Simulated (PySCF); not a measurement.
# How methods differ on the ionisation energy of Cf⁵²⁺

Cf⁵²⁺ [Kr] 4d10 (1S) → Cf⁵³⁺ [Kr] 4d9 (2D), as a difference of total energies. Computed with PySCF 2.14 in an even-tempered Gaussian basis (17 s from 7.2 bohr⁻², ratio 2.5; 12 p from 9.3 bohr⁻², ratio 2.5; 9 d from 9.3 bohr⁻², ratio 2.5; 4 f from 46 bohr⁻², ratio 2.7; 3 g from 68 bohr⁻², ratio 2.7), with no relativity, point nucleus. Correlated levels: outer shells: [Ar] 3d10 frozen; virtual orbitals above 40 to 60 times the deepest correlated orbital energy dropped. The calculations carry no spin-orbit coupling.

```tsv
method	ionisation energy (eV)
UHF	3200.3
LDA	3200.2
PBE	3200.1
PBE0	3200.7
r2SCAN	3201.2
M06	3201.5
TPSS	3199.7
MP2 (outer shells)	3200.7
SCS-MP2 (outer shells)	3200.6
```

A first-order spin-orbit estimate (lowest level to lowest level, LS coupling) adds -25.783 eV.

The gap to the reference is mostly relativistic.

For comparison: 3186 ± 4 eV (theoretical estimate listed by NIST; NIST Atomic Spectra Database, ionization energies).
